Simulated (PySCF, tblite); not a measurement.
Isomers of C6H15OP, one GFN2-xTB conformer each. Single-point energies are computed at PBE0/pcSseg-1 (PySCF, gas phase, no added dispersion term), electronic only.

Question: Rank them by PBE0/pcSseg-1 energy, lowest first (kJ/mol).
A. `[CH3:1][C:2]([CH3:3])([CH3:4])[CH2:5][PH:6][CH2:7][OH:8]` with C2–C5–P6–C7 173°, C5–P6–C7–O8 -74°, P6–C7–O8–H -61°
B. `[CH3:1][CH2:2][CH2:3][PH:4][CH2:5][CH2:6][CH2:7][OH:8]` with C1–C2–C3–P4 -176°, C2–C3–P4–C5 -77°, C3–P4–C5–C6 -151°, P4–C5–C6–C7 -54°, C5–C6–C7–O8 61°
C. `[CH3:1][O:2][CH2:3][P:4]([CH3:5])[CH:6]([CH3:7])[CH3:8]` with C1–O2–C3–P4 -178°, O2–C3–P4–C5 54°, C3–P4–C6–C7 172°
D. `[CH3:1][CH:2]([CH3:3])[CH2:4][P:5]([CH3:6])([CH3:7])=[O:8]` with C1–C2–C4–P5 178°, C2–C4–P5–C6 -50°
E. `[CH2:1]=[P:2]([CH3:3])([CH3:4])[CH2:5][CH2:6][O:7][CH3:8]` with C1–P2–C5–C6 38°, P2–C5–C6–O7 64°, C5–C6–O7–C8 -166°

Answer: D (0.0), A (141.0), C (154.5), B (155.7), E (285.7).

As drawn, the lowest has a P=O bond, which the highest lacks. Neighbours about 10 kJ/mol apart or less (COCP(C)C(C)C and CCCPCCCO) can change places with a better method, another conformer or zero-point energy. GFN2-xTB itself gives, in the same order: 0.0, 176.7, 201.6, 190.5, 348.9. Both levels put the same isomer lowest; measured from each level's own lowest isomer, the values differ by up to 63.2 kJ/mol (C=P(C)(C)CCOC: 348.9 against 285.7).

Question: Which frontier levels, dipoles and rotational constants go with these structures?

Answer: 
| SMILES | HOMO (eV, PBE0/pcSseg-1) | LUMO (eV) | dipole (D) | A, B, C (MHz) |
| --- | --- | --- | --- | --- |
| CC(C)CP(C)(C)=O | -7.30 | 0.92 | 3.98 | 2677, 1030, 960.7 |
| CC(C)(C)CPCO | -6.90 | 0.53 | 0.80 | 2928, 864.4, 808.2 |
| COCP(C)C(C)C | -6.52 | 1.26 | 1.62 | 2258, 1139, 925.4 |
| CCCPCCCO | -6.15 | 0.94 | 2.54 | 4217, 684.4, 637.0 |
| C=P(C)(C)CCOC | -5.07 | 1.10 | 2.17 | 2764, 1027, 985.3 |

Question: What happens when harmonic zero-point energies from GFN2-xTB frequencies are added?

Answer: 
```
         SMILES  ZPE (kJ/mol)  electronic (kJ/mol)  with ZPE (kJ/mol)
CC(C)CP(C)(C)=O         521.8                  0.0                0.0
   CC(C)(C)CPCO         520.6                141.0              139.7
   COCP(C)C(C)C         520.6                154.5              153.3
       CCCPCCCO         524.0                155.7              158.0
  C=P(C)(C)CCOC         507.6                285.7              271.6
```

The zero-point energies span 16.4 kJ/mol. The order is unchanged.

Wall-clock times with 23 atoms in the input, where recorded: PBE0/pcSseg-1 NMR shielding in PySCF (5 runs), 43 s to 2.1 min each. They ran on one thread of Arm Neoverse V1 or Intel Xeon Platinum 8259CL (where recorded). Each time covers all that its run computed. Some hosts were shared with other jobs, which can slow a run.
